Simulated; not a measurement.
Geometry optimisation, DFT PBE-D3(BJ), scalar-relativistic, plane waves, PAW.

input.yaml

```yaml
accuracy: low
crystal:
  lattice:
    - [8.051748, 0.0, 0.0]
    - [0.0, 8.051748, 0.0]
    - [0.0, 0.0, 8.051748]
  atoms:
    - { symbol: C, position: [0.1767539, 0.053479, 0.2955434] }
    - { symbol: C, position: [0.0212715, -0.0393778, 0.306432] }
    - { symbol: "N", position: [-0.1041457, -0.1142792, 0.315215] }
    - { symbol: H, position: [0.1785342, 0.152463, 0.3881634] }
    - { symbol: H, position: [0.2820023, -0.0290487, 0.3177108] }
    - { symbol: H, position: [0.1896064, 0.108618, 0.1723608] }
    - { symbol: C, position: [0.6768849, 0.1327239, 0.7588927] }
    - { symbol: C, position: [0.7118141, 0.0725827, 0.9264597] }
    - { symbol: "N", position: [0.7399892, 0.0240708, 1.0616248] }
    - { symbol: H, position: [0.6593465, 0.267148, 0.7603094] }
    - { symbol: H, position: [0.7801164, 0.1029617, 0.6762071] }
    - { symbol: H, position: [0.5642603, 0.0744325, 0.7109628] }
    - { symbol: C, position: [0.0893004, 0.5335919, 0.1395245] }
    - { symbol: C, position: [0.1242945, 0.6512221, 0.0059046] }
    - { symbol: "N", position: [0.1525218, 0.7461065, -0.1018776] }
    - { symbol: H, position: [0.093146, 0.5967359, 0.2594307] }
    - { symbol: H, position: [-0.0337147, 0.4791538, 0.1226953] }
    - { symbol: H, position: [0.1814887, 0.4341898, 0.1394721] }
    - { symbol: C, position: [0.5890107, 0.5982445, 0.183921] }
    - { symbol: C, position: [0.5262912, 0.5619863, 0.017586] }
    - { symbol: "N", position: [0.4756995, 0.5327392, -0.1165852] }
    - { symbol: H, position: [0.7240387, 0.6100751, 0.1812865] }
    - { symbol: H, position: [0.5358268, 0.7143063, 0.2295345] }
    - { symbol: H, position: [0.5555252, 0.4983084, 0.2691908] }
    - { symbol: C, position: [0.0695717, 0.2494343, 0.729071] }
    - { symbol: C, position: [-0.035868, 0.3873601, 0.7817459] }
    - { symbol: "N", position: [-0.1209192, 0.4986156, 0.8242351] }
    - { symbol: H, position: [0.0666326, 0.2374119, 0.5940663] }
    - { symbol: H, position: [0.1975509, 0.270961, 0.7682805] }
    - { symbol: H, position: [0.0258287, 0.1335852, 0.7842526] }
    - { symbol: C, position: [0.2567652, 0.6076529, 0.5622594] }
    - { symbol: C, position: [0.2256661, 0.7844182, 0.5887659] }
    - { symbol: "N", position: [0.2005806, 0.9270029, 0.6101469] }
    - { symbol: H, position: [0.1438174, 0.5464107, 0.5189971] }
    - { symbol: H, position: [0.3539831, 0.5908416, 0.4692781] }
    - { symbol: H, position: [0.2964735, 0.5494153, 0.6780656] }
basis:
  ecutwfc: 420.0
kpoints:
  mp_grid: { grid: [1, 1, 1] }
hamiltonian:
  xc: pbe
  dispersion: d3bj
scf:
  occupations: { method: fermi_dirac, width: 0.05 }
  lower_state_search: "off"
relax:
  f_tol: 0.3
  max_steps: 15
  adjacent_minimum: "off"
```

Run as:

```bash
$ dft run input.yaml --threads 1 --pin off --max-ram 3072MiB --backend cpu --events-out ev --progress --plain --runs-dir out
```

Task: Where does it end, and by what steps?

Result: It did not converge within its limit. The force dipped under the threshold on the way, but the program's further checks kept it going. Limits of this set-up: coarse k mesh, low accuracy level. After 14 steps the energy has fallen by 1.811 eV; H6 moved furthest, 1.90 Å.

```csv
step,energy less start (eV),largest force component (eV/Å),accepted
0,0.0000,2.296,yes
1,-0.5398,0.577,yes
2,-0.8556,0.473,yes
3,-1.0593,0.393,yes
4,-1.2551,0.371,yes
5,-1.3774,0.305,yes
6,-1.4720,0.218,yes
7,-1.5402,0.421,yes
8,-1.6008,0.540,yes
9,-1.6537,0.571,yes
10,-1.7022,0.634,yes
11,-1.7419,0.598,yes
12,-1.7708,0.542,yes
13,-1.7919,0.363,yes
14,-1.8114,0.459,yes
```

```xyz
36
Lattice="8.0517 0.0000 0.0000 0.0000 8.0517 0.0000 0.0000 0.0000 8.0517" Properties=species:S:1:pos:R:3
C 0.147 0.793 2.523
C -0.381 -0.447 3.070
N -0.793 -1.450 3.501
H -0.055 1.622 3.221
H 1.232 0.686 2.373
H -0.357 0.997 1.568
C 5.202 0.740 5.746
C 5.516 0.759 7.160
N 5.771 0.775 8.293
H 5.260 1.761 5.348
H 5.915 0.103 5.204
H 4.198 0.333 5.575
C 0.536 4.319 1.157
C 0.815 5.537 0.421
N 1.040 6.518 -0.160
H 0.145 4.576 2.151
H -0.205 3.718 0.610
H 1.462 3.737 1.245
C 5.168 5.510 0.918
C 4.296 4.543 0.286
N 3.591 3.774 -0.224
H 6.033 5.712 0.273
H 4.641 6.458 1.084
H 5.523 5.145 1.889
C 1.554 1.384 6.315
C 0.425 2.271 6.086
N -0.473 2.998 5.915
H 1.940 1.011 5.352
H 2.346 1.945 6.838
H 1.257 0.511 6.923
C 2.057 5.044 4.806
C 2.566 6.260 4.196
N 2.959 7.240 3.706
H 0.970 5.120 4.932
H 2.285 4.180 4.164
H 2.519 4.883 5.791
```

Time of the run: 44 s on 1 thread of Arm Neoverse V2 (shared host), peak memory 0.46 GiB.
